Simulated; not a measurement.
# Abstraction of Cl: Si(CH3)2Cl2 + C2H2F → Si(CH3)2Cl + C2H2ClF

Species: Si(CH3)2Cl2 (dichlorodimethylsilane), singlet; C2H2F `C=[C]F`, doublet; Si(CH3)2Cl, doublet; C2H2ClF (fluorochloroethylene) `C=C(F)Cl`, singlet. A radical takes Cl: the energy is the difference in strength between the Si–Cl bond broken and the C–Cl bond made.

Shapes, held fixed at every level: PBE0-D4/def2-TZVP. Programs: an electronic-structure code. The zero-point and thermal change to 298 K, harmonic and unscaled (PBE0-D4/def2-TZVP), is +2.5 kJ/mol.

```json
{"level": "HF/def2-SVP", "kind": "Hartree–Fock", "ΔH(298 K) (kJ/mol)": "+123.8", "core time (sum over the molecules)": "–"}
{"level": "r2SCAN-D4/def2-TZVPP", "kind": "meta-GGA", "ΔH(298 K) (kJ/mol)": "+83.4", "core time (sum over the molecules)": "58 s"}
{"level": "B3LYP-D4/def2-TZVPP", "kind": "global hybrid", "ΔH(298 K) (kJ/mol)": "+80.3", "core time (sum over the molecules)": "64 s"}
{"level": "BHLYP-D4/def2-TZVPP", "kind": "global hybrid", "ΔH(298 K) (kJ/mol)": "+93.9", "core time (sum over the molecules)": "47 s"}
{"level": "PBE0-D4/def2-TZVPP", "kind": "global hybrid", "ΔH(298 K) (kJ/mol)": "+75.0", "core time (sum over the molecules)": "46 s"}
{"level": "wB97M-V/def2-TZVPP", "kind": "range-separated hybrid", "ΔH(298 K) (kJ/mol)": "+86.7", "core time (sum over the molecules)": "2.3 min"}
{"level": "B2PLYP/def2-TZVPP", "kind": "double hybrid", "ΔH(298 K) (kJ/mol)": "+80.2", "core time (sum over the molecules)": "64 s"}
```

B2PLYP/def2-TZVPP gives ΔH(298 K) = +80.2 kJ/mol; the levels span +75.0 to +123.8. The median of the levels is +83.4. No measured value is set beside it here. Spin contamination: C2H2F (⟨S²⟩ up to 0.93). Open shells run unrestricted unless RO is named. Core time is wall time times threads, on shared x86 and Arm servers, and rough.

Run times: 32 timed runs behind this (inputs of 5 to 11 atoms) took 1.3 s to 3.4 min of wall time each (median 4.6 s), on 2 to 4 threads of Arm Neoverse V1 (where recorded). Of these: PBE0-D4/def2-TZVPP single point (4 runs), 1.3 to 5.5 s each; B3LYP-D4/def2-TZVPP single point (4 runs), 1.7 to 8.5 s each; r2SCAN-D4/def2-TZVPP single point (4 runs), 2.4 to 6.5 s each; PBE0-D4/def2-TZVP vibrational analysis (4 runs), 32 s to 3.4 min each. Each time covers all that its run computed. Some hosts were shared, so the times are rough. The program was a development build.
